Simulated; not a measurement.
fac-MoBr3(NCMe)3 (C₆H₉Br₃MoN₃). Charge 0, multiplicity 4. Geometry PBE-D4/def2-SVP; atoms count from 1.

```xyz
22

Br    0.968    1.959    2.922
Br   -1.600   -0.760    3.191
Br    1.997   -1.631    2.585
C    -0.670   -2.654   -0.173
C    -1.078   -3.877   -0.835
C     2.568    0.790   -0.518
C     3.686    1.198   -1.345
C    -1.968    1.882    0.245
C    -2.986    2.800   -0.224
Mo    0.254   -0.081    1.615
N    -0.339   -1.691    0.408
N     1.694    0.467    0.193
N    -1.154    1.155    0.672
H    -2.052   -4.221   -0.431
H    -0.325   -4.672   -0.659
H    -1.182   -3.723   -1.928
H     4.506    0.454   -1.271
H     4.073    2.180   -1.003
H     3.384    1.287   -2.409
H    -2.703    3.843    0.025
H    -3.955    2.574    0.266
H    -3.118    2.722   -1.323
```

In the def2 sets Mo takes a core potential; there is no spin–orbit coupling. Single mean-field runs in def2-TZVP are fitted with def2-universal-jkfit. Another isomer (quartet) lies 0.27 eV lower at PBE0-D4/def2-TZVP; other spin states weren't run for this one.

(1) Estimate the Mulliken populations from the PBE0/def2-TZVP orbitals of the program.

(2) Where does the spin sit?

(3) And the Mayer bond orders between heavy atoms (over 0.3)?

Answers

(1) 
```json
{"atom": "Br1", "charge (e)": "-0.41", "spin (α − β)": "0.08", "d electrons": "–"}
{"atom": "Br2", "charge (e)": "-0.41", "spin (α − β)": "0.08", "d electrons": "–"}
{"atom": "Br3", "charge (e)": "-0.41", "spin (α − β)": "0.08", "d electrons": "–"}
{"atom": "C4", "charge (e)": "-0.05", "spin (α − β)": "0.18", "d electrons": "–"}
{"atom": "C5", "charge (e)": "-0.27", "spin (α − β)": "-0.01", "d electrons": "–"}
{"atom": "C6", "charge (e)": "-0.05", "spin (α − β)": "0.18", "d electrons": "–"}
{"atom": "C7", "charge (e)": "-0.27", "spin (α − β)": "-0.01", "d electrons": "–"}
{"atom": "C8", "charge (e)": "-0.05", "spin (α − β)": "0.18", "d electrons": "–"}
{"atom": "C9", "charge (e)": "-0.27", "spin (α − β)": "-0.01", "d electrons": "–"}
{"atom": "Mo10", "charge (e)": "0.38", "spin (α − β)": "2.61", "d electrons": "4.29"}
{"atom": "N11", "charge (e)": "0.06", "spin (α − β)": "-0.13", "d electrons": "–"}
{"atom": "N12", "charge (e)": "0.06", "spin (α − β)": "-0.13", "d electrons": "–"}
{"atom": "N13", "charge (e)": "0.06", "spin (α − β)": "-0.13", "d electrons": "–"}
{"atom": "H14", "charge (e)": "0.19", "spin (α − β)": "0.01", "d electrons": "–"}
{"atom": "H15", "charge (e)": "0.19", "spin (α − β)": "0.01", "d electrons": "–"}
{"atom": "H16", "charge (e)": "0.17", "spin (α − β)": "0.01", "d electrons": "–"}
{"atom": "H17", "charge (e)": "0.19", "spin (α − β)": "0.01", "d electrons": "–"}
{"atom": "H18", "charge (e)": "0.19", "spin (α − β)": "0.01", "d electrons": "–"}
{"atom": "H19", "charge (e)": "0.17", "spin (α − β)": "0.01", "d electrons": "–"}
{"atom": "H20", "charge (e)": "0.19", "spin (α − β)": "0.01", "d electrons": "–"}
{"atom": "H21", "charge (e)": "0.19", "spin (α − β)": "0.01", "d electrons": "–"}
{"atom": "H22", "charge (e)": "0.17", "spin (α − β)": "0.01", "d electrons": "–"}
```
Mulliken values depend strongly on the basis.

(2) Summed by element: Br 0.23, C 0.50, Mo 2.61, N -0.38, H 0.05, of 3 unpaired in all. Largest on single atoms: Mo10 2.61, C8 0.18, C6 0.18.

(3) Br1–Mo10 1.05 (2.53 Å); Br2–Mo10 1.05 (2.53 Å); Br3–Mo10 1.05 (2.53 Å); Mo10–N11 0.48 (2.10 Å); Mo10–N12 0.48 (2.10 Å); Mo10–N13 0.48 (2.10 Å); C4–C5 0.99 (1.45 Å); C4–N11 2.71 (1.17 Å); C6–C7 0.99 (1.45 Å); C6–N12 2.71 (1.17 Å); C8–C9 0.99 (1.45 Å); C8–N13 2.71 (1.17 Å).
